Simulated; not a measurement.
The sulfur ion S4+, configuration [Ne] 3s2. Calculated with a radial shooting solver on a logarithmic mesh with Libxc functionals: non-relativistic Kohn-Sham, PBE, spin-polarised, spherical densities, point nucleus.

Unscreened Slater integrals over Kohn-Sham orbitals (cm^-1). They are taken over the spin-up orbitals.

\begin{tabular}{lr}
integral & value \\ \hline
F0(3s,3s) & 134190 \\
F0(3s,2p) & 176970 \\
G1(3s,2p) & 14810 \\
F0(3s,2s) & 175140 \\
G0(3s,2s) & 11796 \\
F0(2p,2p) & 457430 \\
F2(2p,2p) & 211950 \\
F0(2p,2s) & 431980 \\
G1(2p,2s) & 255750 \\
F0(2s,2s) & 415160 \\
\end{tabular}

Timing: the run behind this took 0.13 s of wall time on one thread (processor not recorded).
